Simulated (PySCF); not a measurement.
## A survey of 29Si NMR shifts

[PySCF: coordinates at the GFN2-xTB level; shieldings: GIAO PBE0/pcSseg-1; no solvent; a single conformation; relativity neglected; rapidly exchanging positions averaged]

Shieldings were converted by a linear fit to measured shifts: 29Si: δ = 279.94 − 0.822σ (rms 8.9 ppm, 72 shifts, 25.8 ppm with the 6 outliers that the fit left out vs TMS, solution or neat liquid). A few per cent of atoms miss by over 2 rms, more outside the fitted compound classes.

Give the 29Si shifts of `CO/C([SiH3])=C(\F)[SiH2]C1CC1`, `C=C[Si@@H]1[C@@H](CF)C[Si@@H]1OC`, `C=CC[C@@H]1C[C@@H]([Si@@H](F)[SiH3])O1`, `C=N[Si@](N)(P)NC`, `N#C[SiH2]CN[SiH3]`, `C=C[C@@H]1[C@H](F)CC[Si@@H]1O[SiH3]`, `F[SiH2]O[SiH2][SiH2]F`, `N#C[SiH2]NC[SiH3]`.

Answers


```tsv
compound	environment	δ (ppm)
[CH3:1][O:2]/[C:3]([SiH3:4])=[C:5](\[F:6])[SiH2:7][CH:8]1[CH2:9][CH2:10]1	Si7: silicon bonded to 2 C, 2 H	-39.5
[CH3:1][O:2]/[C:3]([SiH3:4])=[C:5](\[F:6])[SiH2:7][CH:8]1[CH2:9][CH2:10]1	Si4: silicon bonded to C, 3 H	-63.5
[CH2:1]=[CH:2][Si@@H:3]1[C@@H:4]([CH2:5][F:6])[CH2:7][Si@@H:8]1[O:9][CH3:10]	Si8: silicon bonded to C, O, Si, H, in a 4-membered ring	-0.4
[CH2:1]=[CH:2][Si@@H:3]1[C@@H:4]([CH2:5][F:6])[CH2:7][Si@@H:8]1[O:9][CH3:10]	Si3: silicon bonded to 2 C, Si, H, in a 4-membered ring	-18.7
[CH2:1]=[CH:2][CH2:3][C@@H:4]1[CH2:5][C@@H:6]([Si@@H:7]([F:8])[SiH3:9])[O:10]1	Si7: silicon bonded to C, F, Si, H	27.9
[CH2:1]=[CH:2][CH2:3][C@@H:4]1[CH2:5][C@@H:6]([Si@@H:7]([F:8])[SiH3:9])[O:10]1	Si9: silicon bonded to Si, 3 H	-106.4
C=N[Si@](N)(P)NC	silicon bonded to 3 N, P	-12.6
[N:1]#[C:2][SiH2:3][CH2:4][NH:5][SiH3:6]	Si6: silicon bonded to N, 3 H	-49.7
[N:1]#[C:2][SiH2:3][CH2:4][NH:5][SiH3:6]	Si3: silicon bonded to 2 C, 2 H	-70.0
[CH2:1]=[CH:2][C@@H:3]1[C@H:4]([F:5])[CH2:6][CH2:7][Si@@H:8]1[O:9][SiH3:10]	Si8: silicon bonded to 2 C, O, H, in a 5-membered ring	-3.3
[CH2:1]=[CH:2][C@@H:3]1[C@H:4]([F:5])[CH2:6][CH2:7][Si@@H:8]1[O:9][SiH3:10]	Si10: silicon bonded to O, 3 H	-39.7
[F:1][SiH2:2][O:3][SiH2:4][SiH2:5][F:6]	Si5: silicon bonded to F, Si, 2 H	-8.2
[F:1][SiH2:2][O:3][SiH2:4][SiH2:5][F:6]	Si2: silicon bonded to F, O, 2 H	-31.1
[F:1][SiH2:2][O:3][SiH2:4][SiH2:5][F:6]	Si4: silicon bonded to O, Si, 2 H	-36.2
[N:1]#[C:2][SiH2:3][NH:4][CH2:5][SiH3:6]	Si3: silicon bonded to C, N, 2 H	-62.5
[N:1]#[C:2][SiH2:3][NH:4][CH2:5][SiH3:6]	Si6: silicon bonded to C, 3 H	-63.7
```

Time and hardware: 8 timed runs behind this (PBE0/pcSseg-1 NMR shielding; inputs of 12 to 23 atoms) took 16 s to 2.1 min of wall time each (median 79 s), on one thread of Arm Neoverse N1 or Arm Neoverse V1. The hosts were shared, so the times are rough.
